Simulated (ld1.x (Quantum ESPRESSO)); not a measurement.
Pseudopotential generation for Tl (Z = 81): RRKJ, PBE, scalar-relativistic.

```
Element                 : Tl
Generator               : ld1.x (Quantum ESPRESSO) 7.5
Type                    : norm-conserving RRKJ (Kleinman–Bylander form)
Functional              : PBE
Relativity              : scalar-relativistic
Frozen core             : [Xe] 4f14 5d10
Valence charge          : 3
Reference configuration : 6s1 6p0 (charge +2)
Partial waves           : 6s (bound): rc 1.50 bohr; 6p (bound, empty): rc 2.20 bohr; 6d channel at 0.15 Ry: rc 1.70 bohr
Local potential         : the d channel
Core correction         : a·sin(br)/r model core, default radius (core density twice the valence density)
rho0                    : 0.02
```

Q: Does the generator finish with these settings?

A: No. ld1.x (Quantum ESPRESSO) 7.5 stopped with "compute_chi: n is too large": the Bessel-function wave could not be built (negative determinant in compute_phi), and the routine for χ then failed on it.

Timing: the run behind this lasted 0.21 s of wall time on one thread (processor not recorded).
